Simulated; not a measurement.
Calculated with an electronic-structure code (gas phase, PBE0-D4/def2-TZVP geometries, no zero-point term in ΔE). CCSD(T)/CBS is the MP2 limit (def2-TZVPP, def2-QZVPP) plus CCSD(T) − MP2 in def2-TZVPP, frozen cores. This one scheme is used for every species. DFT in def2-TZVPP. One conformer a species, not always the lowest.

Reaction (formal exchange of groups at a B–C bond): `CBC` + `N[SiH]1C=N1` → `CB[Si]1(N)C=N1` + CH₄

`CBC`:

Z-matrix (Å, degrees):
```
C
B 1 1.558
H 1 1.093 2 113.7
H 1 1.102 2 105.5 3 114.6
H 1 1.092 2 115.1 3 -128.0
C 2 1.557 1 123.5 3 143.0
H 2 1.204 1 118.3 3 -36.9
H 6 1.102 2 105.4 1 -101.6
H 6 1.093 2 113.8 1 143.8
H 6 1.093 2 115.0 1 15.7
```

`N[SiH]1C=N1`:

Cartesian coordinates in Å:
```
N 0.782 0.159 -1.246
Si -0.494 0.023 -0.141
C -0.311 -0.513 1.528
N -0.455 0.768 1.466
H 1.749 0.174 -0.971
H 0.634 0.509 -2.177
H -1.767 -0.004 -0.882
H -0.137 -1.115 2.425
```

`CB[Si]1(N)C=N1`:

Z-matrix (Å, degrees):
```
C
B 1 1.554
H 1 1.091 2 116.1
H 1 1.103 2 105.0 3 118.0
H 1 1.094 2 113.2 3 -128.2
Si 2 1.976 1 125.0 3 -16.3
H 2 1.199 1 119.5 3 165.2
C 6 1.794 2 120.8 1 154.0
N 6 1.708 2 117.2 1 -5.7
N 6 1.815 2 118.8 1 -158.2
H 8 1.094 6 160.2 2 -90.2
H 9 1.006 6 122.1 2 173.9
H 9 1.006 6 120.7 2 -34.0
```

CH₄:

Z-matrix (Å, degrees):
```
C
H 1 1.090
H 1 1.090 2 109.5
H 1 1.090 2 109.5 3 -120.0
H 1 1.090 2 109.5 3 120.0
```

| level | ΔE (eV) |
| --- | --- |
| ωB97X-V | 0.11 |
| HF/def2-TZVPP | 0.30 |
| CCSD/def2-TZVPP | 0.12 |
| HF/def2-QZVPP | 0.31 |

Problem. What does CCSD(T)/CBS give? (Best estimate.)

Solution. The calculation gave: +0.08 eV. The listed levels differ from it by 0.03, 0.22, 0.04, 0.23 eV.

Largest T1 diagnostic among the species: 0.018.

In def2-TZVPP, CCSD(T) changes the Hartree–Fock value by −0.24 eV (the triples alone add −0.06 eV) and MP2 changes it by −0.19 eV. From PBE to PBE0 (25 % exact exchange), in def2-TZVPP and without D4, ΔE moves by +0.13 eV. The D4 term adds −0.06 eV with B3LYP and −0.04 eV with PBE0; it sums over pairs of atoms, weighted by their polarisabilities, and B3LYP, whose exchange is more repulsive, gets the larger term.

B3LYP here is the variant with VWN-RPA as its local correlation; programs differ in this.

CCSD(T)/CBS has its own doubt, a few kJ/mol and more with outer-core shells, so smaller differences from it don't rank the levels.

Wall-clock times of runs on species here (5 to 13 atoms): PBE0-D4/def2-TZVPP single point (4 runs), 0.25 to 3.2 s each on 2 to 4 threads; CCSD(T)/def2-QZVPP single point, 4.8 s on 2 threads; wB97X-V/def2-TZVPP single point (4 runs), 0.75 to 8.5 s each on 2 to 4 threads; PBE0-D4/def2-TZVP relaxation (4 runs), 0.85 s to 1.9 min each on 2 to 4 threads; CCSD(T)/def2-TZVPP single point (4 runs), 0.55 s to 14 min each on 2 to 4 threads; PBE0-D4/def2-TZVP vibrational analysis (3 runs), 1.7 s to 1.7 min each on 2 threads. They ran on Arm Neoverse V1 or Arm Neoverse V2 (where recorded). Some hosts were shared, and the program was a development build.
